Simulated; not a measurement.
Values are calculated unless marked as measured or tabulated.
As III, 31 electrons, occupied as [Ar] 3d10 4s1 4p1 5s1 (not the ground configuration).

Level of theory: Dirac Kohn-Sham, exchange-only PBE, spin-unpolarised, spherical densities, finite nucleus; open shells fill j = l - 1/2 first; Fermi nuclear charge, rms radius 4.0968 fm (a radial shooting solver on a logarithmic mesh with Libxc functionals).

Energy parts (Ry):
total: -4515.12903
kinetic: 4619.84536
electron-nucleus: -10842.52105
Hartree: 1870.31204
exchange: -162.76537

Orbitals (lengths in bohr, moments of r in powers of bohr; <r^-3> diverges for s and p1/2; r(max) is where P^2 peaks; r(90%) holds 90 % of the orbital's charge):
[
 {"orbital": "1s1/2", "occ.": "2", "eigenvalue (Ry)": "-863.2108", "r(max)": "0.02973", "<1/r>": "33.47", "<r^-3>": "-", "r(90%)": "0.0813"},
 {"orbital": "2s1/2", "occ.": "2", "eigenvalue (Ry)": "-111.2374", "r(max)": "0.1702", "<1/r>": "7.416", "<r^-3>": "-", "r(90%)": "0.314"},
 {"orbital": "2p1/2", "occ.": "2", "eigenvalue (Ry)": "-99.60910", "r(max)": "0.1342", "<1/r>": "7.381", "<r^-3>": "-", "r(90%)": "0.286"},
 {"orbital": "2p3/2", "occ.": "4", "eigenvalue (Ry)": "-96.92032", "r(max)": "0.1372", "<1/r>": "7.166", "<r^-3>": "1065", "r(90%)": "0.291"},
 {"orbital": "3s1/2", "occ.": "2", "eigenvalue (Ry)": "-15.95851", "r(max)": "0.5217", "<1/r>": "2.395", "<r^-3>": "-", "r(90%)": "0.893"},
 {"orbital": "3p1/2", "occ.": "2", "eigenvalue (Ry)": "-12.05146", "r(max)": "0.5152", "<1/r>": "2.272", "<r^-3>": "-", "r(90%)": "0.935"},
 {"orbital": "3p3/2", "occ.": "4", "eigenvalue (Ry)": "-11.68155", "r(max)": "0.5237", "<1/r>": "2.220", "<r^-3>": "147.7", "r(90%)": "0.951"},
 {"orbital": "3d3/2", "occ.": "4", "eigenvalue (Ry)": "-4.99470", "r(max)": "0.4746", "<1/r>": "1.924", "<r^-3>": "17.41", "r(90%)": "1.12"},
 {"orbital": "3d5/2", "occ.": "6", "eigenvalue (Ry)": "-4.94071", "r(max)": "0.4774", "<1/r>": "1.910", "<r^-3>": "16.89", "r(90%)": "1.13"},
 {"orbital": "4s1/2", "occ.": "1", "eigenvalue (Ry)": "-2.74755", "r(max)": "1.534", "<1/r>": "0.7527", "<r^-3>": "-", "r(90%)": "2.58"},
 {"orbital": "4p1/2", "occ.": "1", "eigenvalue (Ry)": "-1.93486", "r(max)": "1.745", "<1/r>": "0.6412", "<r^-3>": "-", "r(90%)": "3.04"},
 {"orbital": "4p3/2", "occ.": "0", "eigenvalue (Ry)": "-1.90138", "r(max)": "1.771", "<1/r>": "0.6312", "<r^-3>": "13.48", "r(90%)": "3.08"},
 {"orbital": "4d3/2", "occ.": "0", "eigenvalue (Ry)": "-0.88630", "r(max)": "2.663", "<1/r>": "0.4067", "<r^-3>": "0.8618", "r(90%)": "4.82"},
 {"orbital": "4d5/2", "occ.": "0", "eigenvalue (Ry)": "-0.88368", "r(max)": "2.674", "<1/r>": "0.4055", "<r^-3>": "0.8440", "r(90%)": "4.83"},
 {"orbital": "5s1/2", "occ.": "1", "eigenvalue (Ry)": "-0.90826", "r(max)": "3.883", "<1/r>": "0.3157", "<r^-3>": "-", "r(90%)": "5.96"},
 {"orbital": "5p1/2", "occ.": "0", "eigenvalue (Ry)": "-0.69825", "r(max)": "4.582", "<1/r>": "0.2701", "<r^-3>": "-", "r(90%)": "7.02"},
 {"orbital": "5p3/2", "occ.": "0", "eigenvalue (Ry)": "-0.69085", "r(max)": "4.633", "<1/r>": "0.2673", "<r^-3>": "2.990", "r(90%)": "7.08"}
]

The highest occupied level is 5s1/2 at -12.358 eV. The configuration is held as typed, so some empty levels lie below it. The electron density at the nucleus is 3.555e+04 e/bohr^3. The density falls to 0.001 e/bohr^3 at r = 4.69 bohr. Summed over all electrons, <r^2> = 37.28 bohr^2, which gives a Langevin (diamagnetic) susceptibility term of -29.5 x 10^-6 cm^3/mol.

Timing: the calculation behind this took 0.12 s of wall time on one thread (processor not recorded).
